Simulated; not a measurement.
Final energies of RuF6 ([F][Ru]([F])([F])([F])([F])[F]) in kcal/mol relative to the state "triplet", each level at its own relaxed geometry (unnamed code in def2-TZVP with def2 ECPs; open shells unrestricted; singlets unrestricted at PBE, unrestricted at r2SCAN, unrestricted at B3LYP (VWN5), unrestricted at PBE0). Saddle points were followed down their imaginary modes. A star marks a level that ends at another structure (bonds, symmetry or shape) than PBE0. An optimiser finds the nearest stationary point, so a lower structure may exist.

A dagger marks a broken-symmetry M_S = 0 solution, which mixes the singlet with higher spin states; where it is the zero, the whole column rests on it.

The multiplicity alone is fixed; the levels may sit in different spatial states of the open shells.

The structure taken as zero, at PBE0/def2-TZVP with def2 ECPs:

```xyz
7

Ru    -0.0001     0.0000     0.0000
F      1.0990    -0.4129    -1.3739
F     -1.0991     0.4128     1.3740
F     -1.1212     0.7995    -1.1705
F     -0.8750    -1.5696    -0.1943
F      0.8748     1.5696     0.1943
F      1.1211    -0.7995     1.1705
```
Charge 0, spin multiplicity 3.

```json
[
 {"state": "singlet", "ends at PBE0 as": "bonds of the start, octahedral (D2h)", "PBE": "5.5†", "r2SCAN": "8.0†", "B3LYP (VWN5)": "6.6†", "PBE0": "7.0†"},
 {"state": "quintet", "ends at PBE0 as": "bonds of the start, six-coordinate with largest angles of 175° and 162° (C2v)", "PBE": "34.7*", "r2SCAN": "31.6*", "B3LYP (VWN5)": "22.2", "PBE0": "20.6"},
 {"state": "triplet", "ends at PBE0 as": "bonds of the start, octahedral (D3d)", "PBE": "0.0", "r2SCAN": "0.0", "B3LYP (VWN5)": "0.0", "PBE0": "0.0"}
]
```

* quintet, PBE: same bonds, octahedral (Oh); against PBE0: F–Ru 1.88 against 1.80/1.82/1.98 Å; sorted bond angles differing by up to 30°, perhaps another electronic state.
* quintet, r2SCAN: same bonds, octahedral (Oh); against PBE0: F–Ru 1.86 against 1.80/1.82/1.98 Å; sorted bond angles differing by up to 30°, perhaps another electronic state.

Spin–orbit coupling is left out, which matters for heavy atoms.
singlet at PBE0: With <S²> = 1.00, this M_S = 0 solution mixes singlet and triplet and is not a pure singlet.
